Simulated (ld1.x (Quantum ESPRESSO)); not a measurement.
Configuration tests for Cf (PAW)

| Property | Result |
| --- | --- |
| Element | Cf (Z = 98) |
| Generator | ld1.x (Quantum ESPRESSO) 7.5 |
| Type | PAW |
| Functional | revPBE |
| Relativity | scalar-relativistic |
| Frozen core | [Rn] 5f9 |
| Valence charge | 3 |
| Reference configuration | 6d1 7s2 7p0 |
| Partial waves | 7s (bound): rcut 2.65, rcutus 3.30 bohr; 7s channel at 0.8 Ry: rcut 2.65, rcutus 3.30 bohr; 7p (bound, empty): rcut 3.45, rcutus 3.75 bohr; 7p channel at 0.6 Ry: rcut 3.45, rcutus 3.75 bohr; 6d (bound): rcut 1.85, rcutus 2.50 bohr; 6d channel at 0.9 Ry: rcut 1.85, rcutus 2.50 bohr |
| Local potential | all-electron potential smoothed inside 3.55 bohr (lloc = -1) |
| Core correction | Bessel-smoothed model core inside 1.80 bohr |
| Augmentation charge | PSQ, inside the norm-conserving radii |

Energies are relative to the spin-unpolarised reference configuration 6d1 7s2 7p0; without spin polarisation the order of configurations can differ from experiment.

Problem. Give the all-electron excitation energy and the error of the potential for: 6d1 7s1 7p0; 6d1 7s0 7p0; 6d1 7s1.5 7p0; 6d2 7s0 7p0; 6d1 7s1 7p1; 6d0 7s2 7p1; 6d0 7s2 7p0.

Solution.

```csv
valence configuration,charge,ΔE all-electron (eV),error AE − PS (meV)
6d1 7s1 7p0,+1,7.277,-18
6d1 7s0 7p0,+2,20.334,-121
6d1 7s1.5 7p0,+0.5,2.960,-4.1
6d2 7s0 7p0,+1,9.792,-20
6d1 7s1 7p1,0,3.701,-12
6d0 7s2 7p1,0,1.131,-57
6d0 7s2 7p0,+1,4.953,-74
```

Timing: the run behind this took 2.9 s of wall time on one thread (processor not recorded).
